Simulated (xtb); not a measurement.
The aim was a calculation of MoO₄ (SMILES [O]=[Mo-2](=[O])(=[O])=[O]), charge -2, singlet, geometry from GFN2-xTB (such geometries of metal compounds can be far from the true shape), atoms displaced at random by about 0.06 Å a coordinate with GFN2-xTB run with xtb.

The xtb input:
```
$ xtb mol.xyz --gfn 2 --chrg -2 --uhf 0 --opt --cycles 2 --json

# file mol.xyz
5

Mo     0.07334071     0.06305001     0.01426093
O      1.43659440    -0.38420775    -0.96922184
O      0.46283878     0.29767224     1.61999218
O     -0.81851302     1.32046363    -0.63964510
O     -0.98003913    -1.46198526    -0.04710422
```

The log (banner, timings and long lists left out):

```
     2   8 O        0.804    -0.751    30.184     7.364
     3   8 O        0.804    -0.758    30.370     7.387
     4   8 O        0.804    -0.757    30.343     7.384
     5   8 O        0.804    -0.755    30.285     7.377

 Mol. C6AA /au·bohr⁶  :       1557.260492
 Mol. C8AA /au·bohr⁸  :      84327.005563
 Mol. α(0) /au        :         73.956727

Wiberg/Mayer (AO) data.
largest (>0.10) Wiberg bond orders for each atom

 ---------------------------------------------------------------------------
     #   Z sym  total        # sym  WBO       # sym  WBO       # sym  WBO
 ---------------------------------------------------------------------------
     1  42 Mo   6.985 --     5 O    1.751     2 O    1.749     4 O    1.743
                             3 O    1.742
     2   8 O    2.044 --     1 Mo   1.749
     3   8 O    2.036 --     1 Mo   1.742
     4   8 O    2.037 --     1 Mo   1.743
     5   8 O    2.042 --     1 Mo   1.751
 ---------------------------------------------------------------------------

Topologies differ in total number of bonds
Writing topology from bond orders to xtbtopo.mol

molecular dipole:
                 x           y           z       tot (Debye)
 q only:       -0.181       0.070       0.020
   full:       -0.218       0.044       0.031       0.572
molecular quadrupole (traceless):
                xx          xy          yy          xz          yz          zz
 q only:        0.163      -0.065      -0.168      -0.208      -0.032       0.005
  q+dip:        0.154      -0.023      -0.135      -0.198      -0.037      -0.019
   full:        0.164      -0.030      -0.146      -0.210      -0.038      -0.018

optimized geometry written to: xtbopt.xyz

           -------------------------------------------------
          | TOTAL ENERGY              -18.705527044064 Eh   |
          | GRADIENT NORM               0.020575319908 Eh/α |
          | HOMO-LUMO GAP               5.693702137588 eV   |
           -------------------------------------------------

normal termination of xtb
```

### Question
Why isn't this the intended calculation, and what should change?

### Answer
--cycles 2 stops the optimiser early. The run doesn't converge: `*** FAILED TO CONVERGE GEOMETRY OPTIMIZATION IN 2 ITERATIONS ***`. Mend: leave the default.
```diff
-$ xtb mol.xyz --gfn 2 --chrg -2 --uhf 0 --opt --cycles 2 --json
+$ xtb mol.xyz --gfn 2 --chrg -2 --uhf 0 --opt --json
```
The mended run converges to -18.70596 Eh.
